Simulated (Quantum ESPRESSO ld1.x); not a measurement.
The run below uses ld1.x (Quantum ESPRESSO 7.5).

```
 &input
    atom='Th',
    iswitch=1,
    rel=1,
    lsd=1,
    dft='PW',
    config='[Ar] 3d10 4s2 4p5 4d10 4f4 5d1',
    verbosity='high',
    prefix='ld1',
    max_out_wfc=37,
    file_charge='ld1.rho',
 /
```

Command: `OMP_NUM_THREADS=1 ld1.x < ld1.in > ld1.out`

It prints (banner and zero overlaps left out):

```
     Program LD1 v.7.5 starts

     --------------------------- All-electron run ----------------------------

     scalar relativistic calculation

     atomic number is 90.00
     dft =PW   lsd =1 sic =0 latt =0  beta=0.20 tr2=1.0E-14
     Exchange-correlation= PW
                           (   1   4   0   0   0   0   0)
     mesh =2139 r(mesh) =  99.90206 a.u. xmin = -8.00 dx = 0.00800
     1 Ry =  13.60569312 eV, c = 137.03599908

     n l     nl                  e(Ry)          e(Ha)          e(eV)
     1 0     1S 1( 1.00)   -8205.807010950   -4102.903505475-111645.6920175
     2 0     2S 1( 1.00)   -1620.578110484    -810.289055242 -22049.0884531
     2 1     2P 1( 3.00)   -1375.920127521    -687.960063760 -18720.3470168
     3 0     3S 1( 1.00)    -495.630701228    -247.815350614  -6743.3992232
     3 1     3P 1( 3.00)    -427.162467380    -213.581233690  -5811.8414448
     3 2     3D 1( 5.00)    -366.380552437    -183.190276219  -4984.8613627
     4 0     4S 1( 1.00)    -204.011540177    -102.005770088  -2775.7184092
     4 1     4P 1( 3.00)    -180.059575580     -90.029787790  -2449.8353292
     4 2     4D 1( 5.00)    -156.353870633     -78.176935317  -2127.3027824
     4 3     4F 1( 4.00)    -133.069232287     -66.534616143  -1810.4991386
     5 2     5D 1( 1.00)     -88.362827720     -44.181413860  -1202.2375174
     1 0     1S 2( 1.00)   -8205.712135563   -4102.856067782-111644.4011721
     2 0     2S 2( 1.00)   -1620.456613174    -810.228306587 -22047.4353980
     2 1     2P 2( 3.00)   -1375.787307239    -687.893653620 -18718.5399048
     3 0     3S 2( 1.00)    -495.053802167    -247.526901084  -6735.5501117
     3 1     3P 2( 3.00)    -426.558905915    -213.279452957  -5803.6295728
     3 2     3D 2( 5.00)    -365.880933809    -182.940466904  -4978.0637050
     4 0     4S 2( 1.00)    -203.121796204    -101.560898102  -2763.6128257
     4 1     4P 2( 2.00)    -179.211117218     -89.605558609  -2438.2914651
     4 2     4D 2( 5.00)    -155.510952095     -77.755476047  -2115.8342915
     4 3     4F 2( 0.00)    -132.146709076     -66.073354538  -1797.9475709
     5 2     5D 2( 0.00)     -87.698666164     -43.849333082  -1193.2011391

     final scf error:  7.8E-15 reached in  37 iterations

     Etot =  -50898.502032 Ry,  -25449.251016 Ha, -692509.399067 eV
     Total magnetization:    6.00 Bohr mag.

     Ekin =   59686.601628 Ry,   29843.300814 Ha,  812077.585300 eV
     Encl = -122378.261273 Ry,  -61189.130636 Ha,-1665041.067803 eV
     Eh   =   12536.632281 Ry,    6268.316140 Ha,  170569.571610 eV
     Exc  =    -743.474668 Ry,    -371.737334 Ha,  -10115.488174 eV
```

Run on one thread of a shared host, so times are rough (Intel(R) Xeon(R) Processor @ 2.60GHz): 0.96 s of CPU time, 1 s wall, 37 iterations on 2139 mesh points.
